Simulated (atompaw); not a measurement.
PBE PAW (atompaw) dataset for antimony (Sb), scalar-relativistic all-electron reference.

atompaw 4.2.0.5 input, output lines left out:

```
Sb 51
GGA-PBE scalarrelativistic loggrid 1500 logderivrange -3 5 201
5 5 4 0 0 0
5 1 3
0 0 0
c
c
c
c
v
c
c
c
v
c
c
2
2.50 2.00 1.90 2.30
y
3.45
n
y
-0.05
n
y
-0.05
n
custom polynom vanderbiltortho sinc
bessel
2.50
2.50
2.50
2.50
2.50
```

Calculated quality:

| Quantity | Value |
| --- | --- |
| Cutoffs needed | 6 Ry and 10 Ry (the cutoffs (Ry, on a coarse ladder) from which the occupation-weighted sum of valence levels, in a spherical-Bessel basis at the reference potential, stays within 10 and 1 mRy of its value at 400 Ry) |
| Ghost test | no extra level below or beside the all-electron valence levels (s, p, d, f tested) (spherical-Bessel basis up to 400 Ry, 20 bohr box) |
| Lowest eigenvalue of the overlap operator | 0.08 (s channel) |
| Overlap eigenvalues printed by atompaw (projector basis) | 0.0276, 0.56, 6.11, 20.1, 3.21e+03 |
| Share of each valence orbital outside the PAW sphere | 5s 31 %, 5p 58 % |

Generation and tests took about 10 s on one core of a shared server CPU.
